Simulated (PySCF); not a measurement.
PySCF input for C6H5O, SMILES [c]1ccc(O)cc1, multiplicity 2, r2SCAN/def2-TZVP. Geometry optimised at PBE0-D3(BJ)/def2-SVP. The isomer is the one that the SMILES or the coordinates give; other isomers of the formula were not compared. Other conformers were not sampled.

```python
import numpy as np
from pyscf import gto, scf, dft, lo
from pyscf.data import radii
from pyscf.prop.polarizability import uks as pol

mol = gto.M(
    atom='''
    O     0.12011653   -2.22530111   -0.00000000
    C     0.02977849   -0.87711465    0.00000000
    C     1.22713097   -0.14955668    0.00000000
    C     1.19774973    1.24701434    0.00000000
    C    -0.03874602    1.85598495    0.00000000
    C    -1.24265504    1.19128460   -0.00000000
    C    -1.20037002   -0.20861567   -0.00000000
    H    -0.76537985   -2.60322493   -0.00000000
    H     2.17181393   -0.69777609    0.00000000
    H     2.12963583    1.81875836   -0.00000001
    H    -2.20225976    1.71505190   -0.00000000
    H    -2.13207111   -0.78438171   -0.00000000
    ''',
    basis='def2-TZVP',
    charge=0,
    spin=1,
    max_memory=1600,
    verbose=4,
)
mf = dft.UKS(mol, xc='r2scan').density_fit(auxbasis='def2-universal-jkfit')
mf.grids.level = 4
mf.conv_tol = 1e-10
mf.max_cycle = 100
mf.kernel()
fine, coarse = mf.grids, dft.Grids(mol).set(level=1).build(with_non0tab=True)
for _ in range(3):  # follow internal instabilities
    mf.grids = coarse
    mo, _, stable, _ = mf.stability(return_status=True, nroots=4)
    mf.grids = fine
    if stable:
        break
    mf.kernel(mf.make_rdm1(mo, mf.mo_occ))
mf.analyze()

dm = mf.make_rdm1()
dma, dmb = (dm[0], dm[1]) if dm.ndim == 3 else (dm / 2, dm / 2)
S, Zs, sl = mol.intor('int1e_ovlp'), mol.atom_charges(), mol.aoslice_by_atom()[:, 2:]
def atom_sum(d, blocks=sl):
    return np.array([d[p0:p1].sum() for p0, p1 in blocks])
pop = {'Mulliken': (atom_sum(np.diag(dma @ S)), atom_sum(np.diag(dmb @ S)))}
for name, c in (('lowdin', lo.orth_ao(mol, 'lowdin', pre_orth_ao=None)), ('meta_lowdin', lo.orth_ao(mol, 'meta_lowdin'))):
    c = S @ c
    pop[name] = (atom_sum(np.diag(c.T @ dma @ c)), atom_sum(np.diag(c.T @ dmb @ c)))

for name, (a, b) in pop.items():
    print(name, 'charges', (Zs - a - b).round(4), 'spin', (a - b).round(4))
PS, RS = (dma + dmb) @ S, (dma - dmb) @ S
mayer = np.array([[(PS[a:b, c:d] * PS[c:d, a:b].T + RS[a:b, c:d] * RS[c:d, a:b].T).sum() for c, d in sl] for a, b in sl])
c = S @ lo.orth_ao(mol, 'lowdin', pre_orth_ao=None)
wa, wb = c.T @ dma @ c, c.T @ dmb @ c
wiberg = np.array([[2 * (wa[a:b, e:f]**2 + wb[a:b, e:f]**2).sum() for e, f in sl] for a, b in sl])
for i in range(mol.natm):
    for j in range(i):
        if max(mayer[i, j], wiberg[i, j]) > 0.1:
            print(f'bond order {mol.atom_symbol(j)}{j + 1}-{mol.atom_symbol(i)}{i + 1}: Mayer {mayer[i, j]:.3f}, Wiberg (Lowdin) {wiberg[i, j]:.3f}')
# multipoles about the centre of nuclear charge
Zn = np.array([gto.charge(mol.atom_pure_symbol(i)) for i in range(mol.natm)])
O = Zn @ mol.atom_coords() / Zn.sum()
R = mol.atom_coords() - O
with mol.with_common_orig(O):
    r, rr = mol.intor('int1e_r'), mol.intor('int1e_rr').reshape(3, 3, mol.nao, mol.nao)
dip = (Zs @ R - np.einsum('xij,ij->x', r, dma + dmb)) * 2.541746473
q2 = np.einsum('a,ax,ay->xy', Zs, R, R) - np.einsum('xyij,ij->xy', rr, dma + dmb)
quad = (1.5 * q2 - 0.5 * np.trace(q2) * np.eye(3)) * 1.3450342
print('dipole / D', dip.round(4), 'traceless quadrupole (Buckingham) / D A', quad.round(4))
# charges fitted to the electrostatic potential on shells of 1.4 to 2.0 van der Waals radii
rv = radii.VDW[Zn]
leb = dft.LebedevGrid.MakeAngularGrid(50)[:, :3]
pts = np.vstack([p for s in (1.4, 1.6, 1.8, 2.0) for i in range(mol.natm) for p in [mol.atom_coord(i) + s * rv[i] * leb]
                 for p in [p[(np.linalg.norm(p[:, None] - mol.atom_coords(), axis=2) >= s * rv - 1e-6).all(1)]]])
A = 1 / np.linalg.norm(pts[:, None] - mol.atom_coords(), axis=2)
V = A @ Zs - np.hstack([np.einsum('gij,ij->g', mol.intor('int1e_grids', grids=p), dma + dmb) for p in np.array_split(pts, 40)])
n = mol.natm
esp = np.linalg.solve(np.block([[A.T @ A, np.ones((n, 1))], [np.ones((1, n)), np.zeros((1, 1))]]), np.r_[A.T @ V, mol.charge])[:n]
print('ESP charges', esp.round(4))
p = pol.Polarizability(mf)
p.max_cycle_cphf = 60
try:
    alpha = p.polarizability()
except RuntimeError as err:
    print('polarisability failed:', err)
```

Program output:

```
[...]
pop of  1 C 2s        0.45768 | 0.46104
pop of  1 C 3s        0.00284 | 0.00276
pop of  1 C 4s        0.00026 | 0.00025
pop of  1 C 5s        0.00009 | 0.00009
pop of  1 C 2px       0.51936 | 0.52200
pop of  1 C 2py       0.40109 | 0.40091
pop of  1 C 2pz       0.47486 | 0.50836
pop of  1 C 3px       0.00285 | 0.00286
pop of  1 C 3py       0.00345 | 0.00342
pop of  1 C 3pz       0.00046 | 0.00053
pop of  1 C 4px       0.00028 | 0.00027
pop of  1 C 4py       0.00052 | 0.00048
pop of  1 C 4pz       0.00005 | 0.00005
pop of  1 C 3dxy      0.00117 | 0.00118
pop of  1 C 3dyz      0.00208 | 0.00209
pop of  1 C 3dz^2     0.00105 | 0.00097
pop of  1 C 3dxz      0.00042 | 0.00040
pop of  1 C 3dx2-y2    0.00043 | 0.00043
pop of  1 C 4dxy      0.00024 | 0.00024
pop of  1 C 4dyz      0.00001 | 0.00001
pop of  1 C 4dz^2     0.00008 | 0.00007
pop of  1 C 4dxz      0.00003 | 0.00003
pop of  1 C 4dx2-y2    0.00053 | 0.00051
pop of  1 C 4f-3      0.00049 | 0.00050
pop of  1 C 4f-2      0.00001 | 0.00001
pop of  1 C 4f-1      0.00037 | 0.00036
pop of  1 C 4f+0      0.00029 | 0.00028
pop of  1 C 4f+1      0.00033 | 0.00032
pop of  1 C 4f+2      0.00002 | 0.00003
pop of  1 C 4f+3      0.00006 | 0.00006
pop of  2 C 1s        0.99995 | 0.99995
pop of  2 C 2s        0.50115 | 0.49012
pop of  2 C 3s        0.00198 | 0.00191
pop of  2 C 4s        0.00031 | 0.00030
pop of  2 C 5s        0.00005 | 0.00005
pop of  2 C 2px       0.53147 | 0.53022
pop of  2 C 2py       0.52772 | 0.49874
pop of  2 C 2pz       0.53702 | 0.50928
pop of  2 C 3px       0.00220 | 0.00215
pop of  2 C 3py       0.00303 | 0.00296
pop of  2 C 3pz       0.00147 | 0.00136
pop of  2 C 4px       0.00048 | 0.00040
pop of  2 C 4py       0.00036 | 0.00033
pop of  2 C 4pz       0.00004 | 0.00004
pop of  2 C 3dxy      0.00054 | 0.00056
pop of  2 C 3dyz      0.00024 | 0.00027
pop of  2 C 3dz^2     0.00104 | 0.00105
pop of  2 C 3dxz      0.00025 | 0.00027
pop of  2 C 3dx2-y2    0.00076 | 0.00071
pop of  2 C 4dxy      0.00033 | 0.00034
pop of  2 C 4dyz      0.00005 | 0.00004
pop of  2 C 4dz^2     0.00006 | 0.00004
pop of  2 C 4dxz      0.00005 | 0.00005
pop of  2 C 4dx2-y2    0.00030 | 0.00027
pop of  2 C 4f-3      0.00057 | 0.00054
pop of  2 C 4f-2      0.00001 | 0.00001
pop of  2 C 4f-1      0.00028 | 0.00026
pop of  2 C 4f+0      0.00021 | 0.00021
pop of  2 C 4f+1      0.00027 | 0.00027
pop of  2 C 4f+2      0.00002 | 0.00002
pop of  2 C 4f+3      0.00006 | 0.00005
pop of  3 C 1s        0.99995 | 0.99995
pop of  3 C 2s        0.48757 | 0.49542
pop of  3 C 3s        0.00231 | 0.00180
pop of  3 C 4s        0.00040 | 0.00022
pop of  3 C 5s        0.00006 | 0.00004
pop of  3 C 2px       0.53644 | 0.54564
pop of  3 C 2py       0.51097 | 0.52091
pop of  3 C 2pz       0.47773 | 0.52314
pop of  3 C 3px       0.00262 | 0.00206
pop of  3 C 3py       0.00310 | 0.00224
pop of  3 C 3pz       0.00067 | 0.00082
pop of  3 C 4px       0.00043 | 0.00031
pop of  3 C 4py       0.00031 | 0.00027
pop of  3 C 4pz       0.00003 | 0.00003
pop of  3 C 3dxy      0.00043 | 0.00050
pop of  3 C 3dyz      0.00044 | 0.00041
pop of  3 C 3dz^2     0.00118 | 0.00100
pop of  3 C 3dxz      0.00024 | 0.00028
pop of  3 C 3dx2-y2    0.00117 | 0.00063
pop of  3 C 4dxy      0.00040 | 0.00036
pop of  3 C 4dyz      0.00003 | 0.00003
pop of  3 C 4dz^2     0.00005 | 0.00003
pop of  3 C 4dxz      0.00004 | 0.00004
pop of  3 C 4dx2-y2    0.00011 | 0.00007
pop of  3 C 4f-3      0.00058 | 0.00053
pop of  3 C 4f-2      0.00001 | 0.00001
pop of  3 C 4f-1      0.00026 | 0.00024
pop of  3 C 4f+0      0.00019 | 0.00019
pop of  3 C 4f+1      0.00038 | 0.00029
pop of  3 C 4f+2      0.00001 | 0.00001
pop of  3 C 4f+3      0.00005 | 0.00006
pop of  4 C 1s        0.99995 | 0.99996
pop of  4 C 2s        0.61931 | 0.45813
pop of  4 C 3s        0.00505 | 0.00147
pop of  4 C 4s        0.00014 | 0.00015
pop of  4 C 5s        0.00006 | 0.00005
pop of  4 C 2px       0.51418 | 0.49512
pop of  4 C 2py       0.82471 | 0.09218
pop of  4 C 2pz       0.54004 | 0.45931
pop of  4 C 3px       0.00335 | 0.00336
pop of  4 C 3py       0.00492 | 0.00136
pop of  4 C 3pz       0.00086 | 0.00073
pop of  4 C 4px       0.00037 | 0.00045
pop of  4 C 4py       0.00024 | 0.00010
pop of  4 C 4pz       0.00002 | 0.00004
pop of  4 C 3dxy      0.00117 | 0.00172
pop of  4 C 3dyz      0.00034 | 0.00101
pop of  4 C 3dz^2     0.00123 | 0.00050
pop of  4 C 3dxz      0.00026 | 0.00028
pop of  4 C 3dx2-y2    0.00020 | 0.00058
pop of  4 C 4dxy      0.00014 | 0.00012
pop of  4 C 4dyz      0.00004 | 0.00003
pop of  4 C 4dz^2     0.00006 | 0.00006
pop of  4 C 4dxz      0.00004 | 0.00004
pop of  4 C 4dx2-y2    0.00016 | 0.00027
pop of  4 C 4f-3      0.00036 | 0.00031
pop of  4 C 4f-2      0.00000 | 0.00000
pop of  4 C 4f-1      0.00024 | 0.00006
pop of  4 C 4f+0      0.00017 | 0.00004
pop of  4 C 4f+1      0.00025 | 0.00019
pop of  4 C 4f+2      0.00004 | 0.00014
pop of  4 C 4f+3      0.00009 | 0.00028
pop of  5 C 1s        0.99995 | 0.99995
pop of  5 C 2s        0.48722 | 0.49526
pop of  5 C 3s        0.00232 | 0.00180
pop of  5 C 4s        0.00040 | 0.00022
pop of  5 C 5s        0.00006 | 0.00004
pop of  5 C 2px       0.53893 | 0.54806
pop of  5 C 2py       0.50693 | 0.51759
pop of  5 C 2pz       0.47919 | 0.52654
pop of  5 C 3px       0.00252 | 0.00201
pop of  5 C 3py       0.00317 | 0.00227
pop of  5 C 3pz       0.00070 | 0.00089
pop of  5 C 4px       0.00045 | 0.00033
pop of  5 C 4py       0.00031 | 0.00026
pop of  5 C 4pz       0.00003 | 0.00003
pop of  5 C 3dxy      0.00047 | 0.00054
pop of  5 C 3dyz      0.00045 | 0.00042
pop of  5 C 3dz^2     0.00119 | 0.00101
pop of  5 C 3dxz      0.00024 | 0.00027
pop of  5 C 3dx2-y2    0.00113 | 0.00058
pop of  5 C 4dxy      0.00037 | 0.00034
pop of  5 C 4dyz      0.00003 | 0.00003
pop of  5 C 4dz^2     0.00005 | 0.00003
pop of  5 C 4dxz      0.00005 | 0.00004
pop of  5 C 4dx2-y2    0.00013 | 0.00009
pop of  5 C 4f-3      0.00058 | 0.00052
pop of  5 C 4f-2      0.00001 | 0.00001
pop of  5 C 4f-1      0.00024 | 0.00023
pop of  5 C 4f+0      0.00019 | 0.00019
pop of  5 C 4f+1      0.00039 | 0.00029
pop of  5 C 4f+2      0.00001 | 0.00001
pop of  5 C 4f+3      0.00005 | 0.00006
pop of  6 C 1s        0.99995 | 0.99995
pop of  6 C 2s        0.50232 | 0.49093
pop of  6 C 3s        0.00187 | 0.00181
pop of  6 C 4s        0.00023 | 0.00022
pop of  6 C 5s        0.00005 | 0.00004
pop of  6 C 2px       0.52576 | 0.52423
pop of  6 C 2py       0.53228 | 0.50335
pop of  6 C 2pz       0.55096 | 0.52436
pop of  6 C 3px       0.00222 | 0.00218
pop of  6 C 3py       0.00211 | 0.00201
pop of  6 C 3pz       0.00156 | 0.00143
pop of  6 C 4px       0.00054 | 0.00044
pop of  6 C 4py       0.00036 | 0.00031
pop of  6 C 4pz       0.00005 | 0.00005
pop of  6 C 3dxy      0.00051 | 0.00052
pop of  6 C 3dyz      0.00026 | 0.00031
pop of  6 C 3dz^2     0.00108 | 0.00108
pop of  6 C 3dxz      0.00024 | 0.00026
pop of  6 C 3dx2-y2    0.00069 | 0.00065
pop of  6 C 4dxy      0.00034 | 0.00035
pop of  6 C 4dyz      0.00005 | 0.00005
pop of  6 C 4dz^2     0.00007 | 0.00005
pop of  6 C 4dxz      0.00007 | 0.00007
pop of  6 C 4dx2-y2    0.00022 | 0.00018
pop of  6 C 4f-3      0.00051 | 0.00049
pop of  6 C 4f-2      0.00001 | 0.00001
pop of  6 C 4f-1      0.00028 | 0.00026
pop of  6 C 4f+0      0.00022 | 0.00022
pop of  6 C 4f+1      0.00027 | 0.00027
pop of  6 C 4f+2      0.00002 | 0.00002
pop of  6 C 4f+3      0.00007 | 0.00005
pop of  7 H 1s        0.31592 | 0.31506
pop of  7 H 2s        0.00417 | 0.00416
pop of  7 H 3s        0.00303 | 0.00303
pop of  7 H 2px       0.00042 | 0.00042
pop of  7 H 2py       0.00044 | 0.00044
pop of  7 H 2pz       0.00095 | 0.00096
pop of  8 H 1s        0.43232 | 0.42696
pop of  8 H 2s        0.00286 | 0.00287
pop of  8 H 3s        0.00132 | 0.00132
pop of  8 H 2px       0.00029 | 0.00028
pop of  8 H 2py       0.00012 | 0.00012
pop of  8 H 2pz       0.00015 | 0.00014
pop of  9 H 1s        0.43648 | 0.41851
pop of  9 H 2s        0.00293 | 0.00274
pop of  9 H 3s        0.00135 | 0.00130
pop of  9 H 2px       0.00028 | 0.00026
pop of  9 H 2py       0.00016 | 0.00012
pop of  9 H 2pz       0.00012 | 0.00014
pop of  10 H 1s        0.43724 | 0.41858
pop of  10 H 2s        0.00292 | 0.00272
pop of  10 H 3s        0.00134 | 0.00130
pop of  10 H 2px       0.00029 | 0.00027
pop of  10 H 2py       0.00014 | 0.00011
pop of  10 H 2pz       0.00012 | 0.00014
pop of  11 H 1s        0.44202 | 0.43664
pop of  11 H 2s        0.00239 | 0.00237
pop of  11 H 3s        0.00114 | 0.00114
pop of  11 H 2px       0.00033 | 0.00032
pop of  11 H 2py       0.00010 | 0.00009
pop of  11 H 2pz       0.00019 | 0.00018
In total            25.00000 | 24.00000
 [note: PySCF takes these on meta-Lowdin orbitals]
 ** Mulliken atomic charges   ( Nelec_alpha | Nelec_beta ) **
charge of  0O =     -0.45815  (     4.22573      4.23242 )
charge of  1C =      0.21815  (     2.87138      2.91047 )
charge of  2C =     -0.15505  (     3.11228      3.04277 )
charge of  3C =     -0.12570  (     3.02817      3.09753 )
charge of  4C =     -0.03606  (     3.51801      2.51805 )
charge of  5C =     -0.12766  (     3.02774      3.09991 )
charge of  6C =     -0.18132  (     3.12515      3.05617 )
charge of  7H =      0.35101  (     0.32493      0.32407 )
charge of  8H =      0.13125  (     0.43706      0.43169 )
charge of  9H =      0.13563  (     0.44131      0.42305 )
charge of  10H =      0.13481  (     0.44207      0.42312 )
charge of  11H =      0.11308  (     0.44617      0.44075 )
Dipole moment(X, Y, Z, Debye): -1.27227, -1.03049, -0.00000
Mulliken charges [-0.4021  0.2904 -0.1833 -0.1163 -0.032  -0.1433 -0.1963  0.3154  0.1193
  0.1243  0.1252  0.0986] spin [-0.0085 -0.0644  0.0908 -0.0768  0.9725 -0.0765  0.0907  0.0015  0.0115
  0.0233  0.0241  0.0119]
lowdin charges [ 0.0986 -0.2886 -0.1167 -0.1565 -0.012  -0.1607 -0.1444  0.1885  0.1504
  0.15    0.1494  0.1419] spin [-0.0078 -0.024   0.0459  0.0579  0.7925  0.0572  0.045   0.0008  0.0047
  0.0113  0.0117  0.0046]
meta_lowdin charges [-0.4581  0.2182 -0.1551 -0.1257 -0.0361 -0.1277 -0.1813  0.351   0.1313
  0.1356  0.1348  0.1131] spin [-6.70e-03 -3.91e-02  6.95e-02 -6.94e-02  1.00e+00 -7.22e-02  6.90e-02
  9.00e-04  5.40e-03  1.83e-02  1.90e-02  5.40e-03]
bond order O1-C2: Mayer 1.122, Wiberg (Lowdin) 1.683
bond order O1-C3: Mayer 0.012, Wiberg (Lowdin) 0.160
bond order C2-C3: Mayer 1.388, Wiberg (Lowdin) 1.476
bond order C2-C4: Mayer 0.012, Wiberg (Lowdin) 0.238
bond order C3-C4: Mayer 1.393, Wiberg (Lowdin) 1.577
bond order C2-C5: Mayer 0.058, Wiberg (Lowdin) 0.106
bond order C3-C5: Mayer 0.042, Wiberg (Lowdin) 0.276
bond order C4-C5: Mayer 1.470, Wiberg (Lowdin) 1.685
bond order C2-C6: Mayer 0.020, Wiberg (Lowdin) 0.236
bond order C3-C6: Mayer 0.083, Wiberg (Lowdin) 0.115
bond order C4-C6: Mayer 0.007, Wiberg (Lowdin) 0.259
bond order C5-C6: Mayer 1.499, Wiberg (Lowdin) 1.702
bond order O1-C7: Mayer 0.014, Wiberg (Lowdin) 0.159
bond order C2-C7: Mayer 1.359, Wiberg (Lowdin) 1.499
bond order C3-C7: Mayer 0.008, Wiberg (Lowdin) 0.229
bond order C4-C7: Mayer 0.081, Wiberg (Lowdin) 0.114
bond order C5-C7: Mayer 0.043, Wiberg (Lowdin) 0.277
bond order C6-C7: Mayer 1.368, Wiberg (Lowdin) 1.563
bond order O1-H8: Mayer 0.884, Wiberg (Lowdin) 0.987
bond order C2-H8: Mayer 0.013, Wiberg (Lowdin) 0.110
bond order C3-H9: Mayer 0.962, Wiberg (Lowdin) 0.820
bond order C4-H10: Mayer 0.960, Wiberg (Lowdin) 0.824
bond order C5-H10: Mayer 0.002, Wiberg (Lowdin) 0.101
bond order C5-H11: Mayer 0.007, Wiberg (Lowdin) 0.101
bond order C6-H11: Mayer 0.949, Wiberg (Lowdin) 0.824
bond order C7-H12: Mayer 0.960, Wiberg (Lowdin) 0.822
dipole / D [-1.2723 -1.0305 -0.    ] traceless quadrupole (Buckingham) / D A [[ 7.8206  6.4905 -0.    ]
 [ 6.4905 -0.5912 -0.    ]
 [-0.     -0.     -7.2295]]
ESP charges [-0.5634  0.4395 -0.3002 -0.1018 -0.1223 -0.0342 -0.3934  0.419   0.1887
  0.1591  0.1451  0.164 ]
Isotropic polarizability 69.2682507654
Polarizability anisotropy 43.6321912331
```

The calculation finished and met its thresholds.
